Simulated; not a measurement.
Reactions of `O[SiH]1CS1`.

Computed with an electronic-structure code on PBE0-D4/def2-TZVP structures; ΔE is electronic, products minus reactants. CCSD(T)/CBS adds triple-zeta CCSD(T) − MP2 to the extrapolated MP2 energy (def2 sets, frozen cores). This one scheme is used for every species, atoms too. Functionals use def2-TZVPP. Open shells (•) are unrestricted, without spin–orbit coupling. Spin–orbit coupling would lower the free atoms: a little for C, O, S, Si. For Se outer-core shells are correlated without core-valence functions, so the limit isn't a true one: a few kJ/mol of doubt a bond, and 10 to 20 or more in all where bonds break to atoms. Scalar relativity is left out up to krypton. Each species was taken in one conformer, which may not be the lowest.

```json
{"reaction": "`O[SiH]1CS1` → `OC1[SiH2]S1`", "ωB97M-V (kcal/mol)": "45.2", "MP2/CBS(def2) (kcal/mol)": "47.8", "PBE0-D4 (kcal/mol)": "43.1"}
{"reaction": "`O[SiH]1CS1` → `CS[Si]O`", "ωB97M-V (kcal/mol)": "2.7", "MP2/CBS(def2) (kcal/mol)": "7.8", "PBE0-D4 (kcal/mol)": "4.8"}
{"reaction": "`O[SiH]1CS1` + H₂ → `C1[SiH2]S1` + H₂O", "ωB97M-V (kcal/mol)": "19.9", "MP2/CBS(def2) (kcal/mol)": "20.5", "PBE0-D4 (kcal/mol)": "18.1"}
{"reaction": "`O[SiH]1CS1` → `S[SiH]1CO1`", "ωB97M-V (kcal/mol)": "27.2", "MP2/CBS(def2) (kcal/mol)": "30.2", "PBE0-D4 (kcal/mol)": "27.4"}
{"reaction": "`O[SiH]1CS1` + H₂Se → `[SeH][SiH]1CS1` + H₂O", "ωB97M-V (kcal/mol)": "9.1", "MP2/CBS(def2) (kcal/mol)": "5.6", "PBE0-D4 (kcal/mol)": "6.0"}
{"reaction": "`O[SiH]1CS1` → `O[SiH2]C=S`", "ωB97M-V (kcal/mol)": "24.0", "MP2/CBS(def2) (kcal/mol)": "25.5", "PBE0-D4 (kcal/mol)": "26.6"}
{"reaction": "`O[SiH]1CS1` + HCl → `Cl[SiH]1CS1` + H₂O", "ωB97M-V (kcal/mol)": "1.3", "MP2/CBS(def2) (kcal/mol)": "-0.3", "PBE0-D4 (kcal/mol)": "-0.2"}
{"reaction": "`O[SiH]1CS1` + PH₃ → `P[SiH]1CS1` + H₂O", "ωB97M-V (kcal/mol)": "19.1", "MP2/CBS(def2) (kcal/mol)": "16.8", "PBE0-D4 (kcal/mol)": "15.1"}
{"reaction": "`O[SiH]1CS1` + H–F → `F[SiH]1CS1` + H₂O", "ωB97M-V (kcal/mol)": "-7.8", "MP2/CBS(def2) (kcal/mol)": "-6.9", "PBE0-D4 (kcal/mol)": "-7.1"}
{"reaction": "`O[SiH]1CS1` → C• + 4 H• + O• + S• + Si•", "ωB97M-V (kcal/mol)": "702.7", "MP2/CBS(def2) (kcal/mol)": "716.8", "PBE0-D4 (kcal/mol)": "698.0"}
```

**Question.** Give the CCSD(T)/CBS values in the same order. (An estimate is asked.)

**Answer.** The calculation gave: 45.8, 4.7, 19.0, 28.2, 6.9, 22.3, 0.6, 17.2, -7.5, 700.6 kcal/mol.

Largest T1 diagnostic: 0.015, for `O[SiH2]C=S`.

Wall times of runs on species here (2 to 9 atoms): PBE0-D4/def2-TZVPP single point (16 runs), 0.05 to 6 s each on 2 to 4 threads; B97M-V/def2-TZVPP single point (14 runs), 0.15 to 19 s each on 2 threads; wB97M-V/def2-TZVPP single point (16 runs), 0.15 to 21 s each on 2 to 4 threads; PBE0-D4/def2-TZVP relaxation (16 runs), 0.15 to 48 s each on 2 to 4 threads; CCSD(T)/def2-TZVPP single point (16 runs), 0.1 s to 2.1 min each on 2 to 4 threads, plus one NVIDIA H100 GPU for one of the runs; PBE0-D4/def2-TZVP vibrational analysis (14 runs), 0.15 s to 3.3 min each on 2 threads. They ran on various AMD EPYC, Arm Neoverse and Intel Xeon processors (where recorded). Some hosts and some GPUs were shared, and the program was a development build.
